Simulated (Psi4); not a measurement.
Here is a job for Psi4.
```
memory 2 GB

molecule mol {
-1 1
  O     1.133934   -0.595474    0.060069
  C    -0.172049    0.046248   -0.010546
  O    -0.117490    1.273465    0.033117
  O    -1.108087   -0.728969   -0.101257
  H     1.765446    0.130336    0.127853
}

set basis 6-31g**
set reference uks

energy('b3lyp')
print_variables()
```

**Question.** What does this run give for the number of basis functions, nuclear repulsion energy, total energy?

**Answer.** 
```json
{
  "number_of_basis_functions": "65",
  "nuclear_repulsion_energy": "113.5196 Eh",
  "total_energy": "-264.4288 Eh"
}
```

The molecule is the bicarbonate anion. 6-31G** has no diffuse functions, which anions need for a good description, so the total energy holds for this basis only.
